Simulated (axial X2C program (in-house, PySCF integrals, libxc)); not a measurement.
## CnH: from the spin-free to the two-component result

All values were computed with an in-house relativistic program for diatomic molecules. Spin-free means the one-electron spin-free X2C Hamiltonian; two-component (2c) means X2C with spin–orbit coupling and atomic mean-field two-electron Coulomb and Gaunt terms, so the difference of the two also holds small scalar two-electron terms. Basis: Cn dyall-cv3z [14s16p12d8f4g], H dyall-v3z [6s2p1d] (cores contracted in-house); Gaussian nuclei, density fitting, unrestricted open shells. Masses: Cn 285 u (mass number), H 1.008 u.

Spin-free state: M_S = 1/2, Λ = 0 (beyond evenly filled blocks: σα); fragments Cn + H.

```
  level  Re (Å)  ωe (cm⁻¹)  De (eV)  μ (D)
   PBE0   1.814     1117.3    0.193  -0.23
   CCSD   1.801     1107.9    0.082    n/a
CCSD(T)   1.808     1087.6    0.089    n/a
  PBE50   1.786     1189.6    0.183  -0.21
```

Correlated methods: 13 electrons correlated (number of frozen shells: Cn 6 s, 5 p, 3 d, 2 f; H none), 245 virtual spin orbitals or spinors in MP2, 89 natural virtuals in coupled cluster.

Dipoles are positive if H is the positive end.

Two-component determinant lowest at the distance of the search:

Ω = 1/2 (⟨Sz⟩ = 0.38, ⟨Lz⟩ = 0.12 at HF); fragments Cn + H.

```csv
level,Re (Å),ωe (cm⁻¹),De (eV),μ (D)
PBE0,1.649,1815.1,0.723,0.32
CCSD,1.639,1833.5,0.556,n/a
CCSD(T),1.645,1798.0,0.546,n/a
PBE50,1.622,1960.5,0.789,0.35
```

Q: From the two tables, how do the constants change at the CCSD(T) level (2c against spin-free)?

A: At the CCSD(T) level Re decreases by 0.163 Å and ωe rises by 710.4 cm⁻¹; De changes by 0.457 eV.

One determinant describes the state; a PBE0 search over occupations chose it and may have missed a lower one. Dissociation energies refer to the lowest single-determinant-based atoms at the same level and basis. Density functionals use the spin component along the axis (collinear). Coupled cluster ran in a truncated set of natural virtual spinors; the MP2 energy of the rest was added. (T) has no such correction and the atoms are truncated less, which lowers De at CCSD(T) by a hundredth of an eV or more.

Run times: 6 timed runs behind this (inputs of 2 atoms) took 7.5 to 62 s of wall time each (median 11 s), on one thread of Intel Xeon at 2.3 GHz. The hosts were shared, so the times are rough.
